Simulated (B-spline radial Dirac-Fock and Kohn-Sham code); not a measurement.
What relativity does to the binding energies of Fr²⁵⁺

System: the Fr²⁵⁺ ion, [Kr] 4d10 4f14 5s2.

Both columns are ΔSCF binding energies of the configuration average from an atomic code on a B-spline grid: non-relativistic Hartree-Fock with a point nucleus, and Dirac-Fock with a finite nucleus and the Coulomb interaction alone, averaged over the two j levels with weights 2j+1.

```csv
shell,Hartree-Fock (eV),Dirac-Fock (eV),shift (eV),shift (%)
1s,90624.4,102418.1,+11793.68,+13.01
2s,16168.6,19396.7,+3228.13,+19.97
2p,15608.4,16718.5,+1110.12,+7.11
3s,4497.6,5327.6,+830.00,+18.45
3p,4227.5,4549.9,+322.43,+7.63
3d,3730.6,3713.8,-16.84,-0.45
4s,1566.4,1794.4,+227.94,+14.55
4p,1442.1,1530.2,+88.05,+6.11
4d,1215.6,1214.4,-1.23,-0.10
4f,904.3,884.1,-20.18,-2.23
5s,721.7,790.4,+68.75,+9.53
```

Relativity binds 1s, 2s, 2p, 3s, 3p, 4s, 4p, 5s more strongly, among those listed most of all 2s in relative terms, and 3d, 4d, 4f more weakly, because the contracted s and p shells screen the nucleus better.

Values without a named source are computed, but for edge energies of neutral atoms, which are taken from tables.
